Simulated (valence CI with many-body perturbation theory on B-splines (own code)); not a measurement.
# E1 transitions of Db LXXIII

Calculated by relativistic CI+MBPT: five valence electrons over a frozen Dirac-Fock core [Ar] 3d10, radial functions for each j: 11 s, 11 p, 10 d, 8 f, 5 g, 2 h, with the one-electron correlation potential Σ1 (screened to all orders), the two-electron term Σ2, the three-electron term Σ3, Breit, model QED; selected single and double excitations, second order for the rest, scaled by the run's own slope (own B-spline code, finite nucleus).

The last digits are not significant, and no measured levels were compared; by estimate large intervals hold to a few tenths of a per cent, small ones and those within an open d or f shell to about a per cent. Among the levels kept, up to 2200 cm⁻¹ of a level comes from second order outside the variational space, and about a tenth of that is noise between levels of different J, which matters for small intervals.

Lines 51 to 100 of 576 in falling wavelength, among levels below 1824.8 eV, chosen from the strongest by gf and those to the six lowest levels. Wavelengths and rates use the calculated energies. Electric multipoles are in the length gauge, E1 and E2 with the static RPA response of the core. Weak lines are less certain than strong ones. Lines between different terms over intervals too small for the method are left out, as are lines whose strength nearly cancels. Where a level lies close to another of its J and parity, the split of strength between their lines is uncertain. The highest levels of a list are the least certain.

Levels are named by their leading jj configuration (3d3/2^4 stands for four electrons in 3d with j = 3/2), which in mixed levels can hold well under half, so a name can repeat and another be missing. Letters in brackets count levels of one name in rising energy.

| λ vac (nm) | Upper | Lower | A (s⁻¹) | S (a.u.) with core polarisation | S without |
| --- | --- | --- | --- | --- | --- |
| 6.244 | (4s 4p1/2^2 4d5/2^2) J=3/2 | (4s^2 4p1/2 4d5/2^2) J=5/2 | 8.74e+10 | 4.20e-02 | 4.41e-02 |
| 6.219 | (4s 4p1/2^2 4p3/2 4d5/2) J=3/2 [a] | (4s^2 4p1/2 4p3/2 4d5/2) J=5/2 [a] | 7.14e+10 | 3.39e-02 | 3.56e-02 |
| 6.162 | (4s 4p1/2^2 4d3/2 4f5/2) J=7/2 [b] | (4s^2 4p1/2 4d3/2 4f5/2) J=7/2 [a] | 4.45e+10 | 4.11e-02 | 4.31e-02 |
| 6.155 | (4s 4p1/2^2 4d3/2 4d5/2) J=7/2 [b] | (4s^2 4p1/2 4d3/2 4d5/2) J=9/2 | 7.38e+10 | 6.80e-02 | 7.13e-02 |
| 6.153 | (4s 4p1/2^2 4p3/2 4f7/2) J=5/2 [b] | (4s^2 4p1/2 4p3/2 4f7/2) J=3/2 | 6.82e+10 | 4.70e-02 | 4.93e-02 |
| 6.148 | (4s 4p1/2^2 4d5/2^2) J=7/2 | (4s^2 4p1/2 4d5/2^2) J=9/2 | 8.90e+10 | 8.16e-02 | 8.57e-02 |
| 6.134 | (4s 4p1/2^2 4p3/2 4d5/2) J=7/2 [a] | (4s^2 4p1/2 4p3/2 4d5/2) J=9/2 | 3.22e+10 | 2.93e-02 | 3.08e-02 |
| 6.106 | (4s 4p1/2^2 4d3/2 4f5/2) J=9/2 | (4s^2 4p1/2 4d3/2 4f5/2) J=9/2 | 3.48e+10 | 3.91e-02 | 4.10e-02 |
| 6.097 | (4s 4p1/2^2 4p3/2 4f7/2) J=5/2 [b] | (4s^2 4p1/2 4p3/2 4f7/2) J=5/2 [b] | 6.10e+10 | 4.09e-02 | 4.29e-02 |
| 6.084 | (4s 4p1/2^2 4d3/2 4f5/2) J=9/2 | (4s 4p1/2^2 4p3/2 4f7/2) J=9/2 [b] | 2.23e+10 | 2.48e-02 | 2.60e-02 |
| 6.077 | (4s 4p1/2^2 4d5/2^2) J=7/2 | (4s^2 4p1/2 4d5/2^2) J=7/2 | 3.19e+10 | 2.82e-02 | 2.96e-02 |
| 6.032 | (4s 4p1/2^2 4p3/2 4f7/2) J=7/2 [b] | (4s^2 4p1/2 4p3/2 4f7/2) J=9/2 [b] | 7.16e+10 | 6.20e-02 | 6.51e-02 |
| 6.027 | (4s 4p1/2^2 4p3/2 4f5/2) J=7/2 [b] | (4s^2 4p1/2 4p3/2 4f5/2) J=9/2 | 9.07e+10 | 7.84e-02 | 8.22e-02 |
| 6.012 | (4s 4p1/2^2 4p3/2 4d5/2) J=5/2 [b] | (4s^2 4p1/2 4p3/2 4d5/2) J=7/2 [b] | 9.72e+10 | 6.26e-02 | 6.57e-02 |
| 5.993 | (4s 4p1/2^2 4p3/2 4f7/2) J=7/2 [b] | (4s^2 4p1/2 4p3/2 4f7/2) J=7/2 [b] | 4.29e+10 | 3.65e-02 | 3.83e-02 |
| 5.970 | (4s 4p1/2^2 4p3/2 4f7/2) J=9/2 [b] | (4s^2 4p1/2 4p3/2 4f7/2) J=11/2 | 6.23e+10 | 6.55e-02 | 6.87e-02 |
| 5.949 | (4s^2 4p1/2 4d3/2 4f5/2) J=9/2 | (4s^2 4p1/2 4p3/2 4f7/2) J=11/2 | 3.46e+10 | 3.60e-02 | 3.77e-02 |
| 5.932 | (4s 4p1/2^2 4d3/2 4d5/2) J=5/2 [b] | (4s^2 4p1/2 4d3/2 4d5/2) J=7/2 | 4.87e+10 | 3.01e-02 | 3.15e-02 |
| 5.889 | (4s 4p1/2^2 4p3/2^2) J=3/2 | (4s^2 4p1/2 4p3/2^2) J=5/2 | 1.10e+11 | 4.45e-02 | 4.66e-02 |
| 5.886 | (4s 4p1/2^2 4p3/2 4f7/2) J=7/2 [b] | (4s^2 4p1/2 4p3/2 4f7/2) J=5/2 [a] | 3.19e+10 | 2.57e-02 | 2.69e-02 |
| 5.886 | (4p1/2^2 4p3/2^3) J=3/2 | (4s 4p1/2 4p3/2^3) J=5/2 | 1.06e+11 | 4.28e-02 | 4.49e-02 |
| 5.842 | (4s 4p1/2^2 4p3/2 4f5/2) J=5/2 [b] | (4s^2 4p1/2 4p3/2 4f5/2) J=7/2 [a] | 5.21e+10 | 3.08e-02 | 3.22e-02 |
| 5.831 | (4s 4p1/2^2 4p3/2 4d5/2) J=7/2 [b] | (4s^2 4p1/2 4p3/2 4d5/2) J=9/2 | 7.12e+10 | 5.57e-02 | 5.85e-02 |
| 5.818 | (4s 4p1/2^2 4p3/2 4d3/2) J=5/2 [b] | (4s^2 4p1/2 4p3/2 4d3/2) J=7/2 | 1.06e+11 | 6.17e-02 | 6.47e-02 |
| 5.775 | (4s 4p1/2^2 4p3/2 4d3/2) J=3/2 [b] | (4s^2 4p1/2 4p3/2 4d3/2) J=5/2 [a] | 5.85e+10 | 2.23e-02 | 2.33e-02 |
| 5.721 | (4s 4p1/2^2 4p3/2^2) J=1/2 | (4s^2 4p1/2 4p3/2^2) J=3/2 | 6.70e+08 | 1.24e-04 | 1.29e-04 |
| 5.700 | (4s 4p1/2 4p3/2^2 4d3/2) J=5/2 [e] | (4s^2 4p3/2^2 4d3/2) J=7/2 | 8.77e+10 | 4.81e-02 | 5.05e-02 |
| 5.677 | (4s 4p1/2^2 4p3/2^2) J=3/2 | (4s^2 4p1/2 4p3/2^2) J=3/2 | 3.73e+10 | 1.35e-02 | 1.41e-02 |
| 5.577 | (4s 4p1/2^2 4p3/2 4d5/2) J=7/2 [b] | (4s^2 4p1/2 4p3/2 4d5/2) J=7/2 [a] | 3.36e+10 | 2.30e-02 | 2.41e-02 |
| 4.953 | (4s^2 4p1/2 4p3/2 4d3/2) J=3/2 [a] | (4s^2 4p1/2 4p3/2^2) J=1/2 | 1.64e+10 | 3.94e-03 | 4.10e-03 |
| 4.952 | (4s^2 4p1/2 4p3/2 4d3/2) J=1/2 [a] | (4s^2 4p1/2 4p3/2^2) J=1/2 | 1.60e+10 | 1.92e-03 | 2.00e-03 |
| 4.760 | (4s^2 4p1/2 4p3/2 4d3/2) J=5/2 [a] | (4s^2 4p1/2 4p3/2^2) J=5/2 | 3.84e+10 | 1.23e-02 | 1.28e-02 |
| 4.729 | (4s^2 4p1/2 4p3/2 4d3/2) J=3/2 [a] | (4s^2 4p1/2 4p3/2^2) J=5/2 | 4.06e+10 | 8.47e-03 | 8.83e-03 |
| 4.607 | (4s^2 4p1/2 4d3/2 4f7/2) J=11/2 | (4s^2 4p1/2 4p3/2 4f7/2) J=11/2 | 5.22e+10 | 3.02e-02 | 3.15e-02 |
| 4.600 | (4s^2 4p1/2 4p3/2 4d3/2) J=7/2 | (4s^2 4p1/2 4p3/2^2) J=5/2 | 1.15e+10 | 4.43e-03 | 4.62e-03 |
| 4.591 | (4s^2 4p1/2 4p3/2 4d3/2) J=3/2 [a] | (4s^2 4p1/2 4p3/2^2) J=3/2 | 2.28e+10 | 4.35e-03 | 4.52e-03 |
| 4.591 | (4s^2 4p1/2 4p3/2 4d3/2) J=1/2 [a] | (4s^2 4p1/2 4p3/2^2) J=3/2 | 2.74e+10 | 2.62e-03 | 2.72e-03 |
| 4.582 | (4s^2 4p1/2^2 4d3/2) J=3/2 | (4s^2 4p1/2^2 4p3/2) J=3/2 | 6.55e+10 | 1.24e-02 | 1.29e-02 |
| 4.561 | (4s 4p1/2^2 4d3/2 4f5/2) J=7/2 [a] | (4s 4p1/2^2 4d3/2 4d5/2) J=7/2 [b] | 4.47e+10 | 1.68e-02 | 1.74e-02 |
| 4.534 | (4s 4p1/2^2 4d3/2 4d5/2) J=7/2 [b] | (4s 4p1/2^2 4p3/2 4d5/2) J=7/2 [a] | 5.20e+10 | 1.91e-02 | 1.99e-02 |
| 4.523 | (4s^2 4p1/2 4d3/2 4d5/2) J=9/2 | (4s^2 4p1/2 4p3/2 4d5/2) J=9/2 | 6.60e+10 | 3.01e-02 | 3.14e-02 |
| 4.444 | (4s^2 4p1/2 4d3/2 4f5/2) J=9/2 | (4s^2 4p1/2 4d3/2 4d5/2) J=9/2 | 3.89e+10 | 1.69e-02 | 1.75e-02 |
| 4.328 | (4s^2 4p1/2 4p3/2 4d3/2) J=3/2 [b] | (4s^2 4p1/2 4p3/2^2) J=1/2 | 1.12e+10 | 1.79e-03 | 1.86e-03 |
| 4.312 | (4s^2 4p1/2 4p3/2 4d3/2) J=1/2 [b] | (4s^2 4p1/2 4p3/2^2) J=1/2 | 2.98e+09 | 2.36e-04 | 2.41e-04 |
| 4.305 | (4s 4p1/2^2 4d3/2 4d5/2) J=9/2 | (4s 4p1/2^2 4p3/2 4d5/2) J=9/2 | 8.34e+10 | 3.28e-02 | 3.41e-02 |
| 4.282 | (4s 4p1/2^2 4d3/2 4f5/2) J=9/2 | (4s 4p1/2^2 4d3/2 4d5/2) J=9/2 | 7.11e+10 | 2.75e-02 | 2.86e-02 |
| 4.253 | (4s^2 4p1/2^2 4f5/2) J=5/2 | (4s^2 4p1/2^2 4d5/2) J=5/2 | 2.51e+10 | 5.72e-03 | 5.93e-03 |
| 4.215 | (4s^2 4p1/2 4p3/2 4d3/2) J=5/2 [b] | (4s^2 4p1/2 4p3/2^2) J=5/2 | 7.75e+09 | 1.72e-03 | 1.80e-03 |
| 4.156 | (4s^2 4p1/2 4p3/2 4d3/2) J=3/2 [b] | (4s^2 4p1/2 4p3/2^2) J=5/2 | 7.42e+09 | 1.05e-03 | 1.08e-03 |
| 4.105 | (4s^2 4p1/2 4p3/2 4d3/2) J=5/2 [b] | (4s^2 4p1/2 4p3/2^2) J=3/2 | 8.56e+09 | 1.75e-03 | 1.82e-03 |

Run time: the run behind this took 5.2 min on one thread of Intel Xeon Platinum 8488C (Sapphire Rapids). The host was shared with other jobs, which can slow a run.
